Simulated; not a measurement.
C2H8AlFSi, SMILES `C[SiH2][CH2][AlH][F]`. The species carries charge 0 and has multiplicity 1.

```xyz
13

C    -0.1875    1.8230   -0.4198
Si   -0.2866    0.5735    0.9716
C     0.6801   -0.9734    0.5541
Al    0.0243   -1.9425   -0.9837
F    -0.9571   -3.2480   -0.7291
H    -0.6037    1.4263   -1.3501
H    -0.7420    2.7297   -0.1673
H     0.8500    2.1070   -0.6138
H    -1.7149    0.2089    1.2034
H     0.2212    1.1957    2.2276
H     1.7207   -0.6763    0.3735
H     0.6659   -1.6390    1.4243
H     0.3295   -1.5847   -2.4907
```

Task: What are the harmonic wavenumbers in cm⁻¹ at PBE0-D4/def2-TZVP (finite differences of forces, unscaled)? (Best estimate.)

Result: Computed: 21, 52, 101, 161, 208, 230, 454, 465, 541, 587, 652, 679, 709, 755, 764, 844, 879, 898, 962, 973, 984, 1282, 1372, 1448, 1452, 1952, 2192, 2197, 3041, 3047, 3106, 3126, 3136.

Task: Is this a minimum?

Result: Yes, all 33 modes are real.

Task: Give the ideal-gas thermochemistry at 298.15 K and 1 bar (rigid rotor, harmonic oscillator; point group C1, symmetry number 1).

Result: Zero-point energy 234.9 kJ/mol; H(298) − E = 260.3 kJ/mol; entropy 392.6 J/(mol·K), of which translation 167.0, rotation 116.5, vibration 109.0; G(298) − E = 143.2 kJ/mol. Modes under 100 cm⁻¹ are hindered rotations or soft bends, so the harmonic entropy is rough.

Task: And at 400, 500, 600, 800 and 1000 K?

Result: 
```csv
T (K),H − E (kJ/mol),S (J/mol/K),G − E (kJ/mol)
400,275.2,435.5,101.0
500,292.3,473.6,55.6
600,311.3,508.2,6.4
800,353.7,568.9,-101.4
1000,400.4,620.9,-220.5
```

Wall times of runs on this molecule (13 atoms): PBE0-D4/def2-TZVP relaxation, 2.8 min; PBE0-D4/def2-TZVP vibrational analysis, 3.7 min. They ran on 4 threads of Arm Neoverse V1. The hosts were shared, so the times are rough. The program was a development build.
